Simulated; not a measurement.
Si II, configuration [Ne] 3s2 3p1 (the NIST ground configuration). All-electron calculation, non-relativistic Kohn-Sham, LDA (Slater exchange, Perdew-Wang correlation), spin-polarised, spherical densities, point nucleus; open shells are filled with parallel spins first. Program: a radial shooting solver on a logarithmic mesh with Libxc functionals.

Unscreened Slater integrals over Kohn-Sham orbitals (hartree). They are taken over the spin-up orbitals.

\begin{tabular}{lr}
integral & value \\ \hline
F0(3p,3p) & 0.37134 \\
F2(3p,3p) & 0.18824 \\
F0(3p,3s) & 0.40083 \\
G1(3p,3s) & 0.26256 \\
F0(3p,2p) & 0.50675 \\
F2(3p,2p) & 0.076803 \\
G0(3p,2p) & 0.031532 \\
G2(3p,2p) & 0.030418 \\
F0(3p,2s) & 0.50260 \\
G1(3p,2s) & 0.024419 \\
F0(3s,3s) & 0.43906 \\
F0(3s,2p) & 0.58477 \\
G1(3s,2p) & 0.041114 \\
F0(3s,2s) & 0.58111 \\
G0(3s,2s) & 0.032715 \\
F0(2p,2p) & 1.7092 \\
F2(2p,2p) & 0.78255 \\
F0(2p,2s) & 1.6342 \\
G1(2p,2s) & 0.97303 \\
F0(2s,2s) & 1.5857 \\
\end{tabular}

Derived for the open shells (J is the average intra-shell exchange parameter used in DFT+U). 3p: J = F2/5 = 0.03765 hartree.

Cost: the run behind this took 0.1 s of wall time on one thread (processor not recorded).
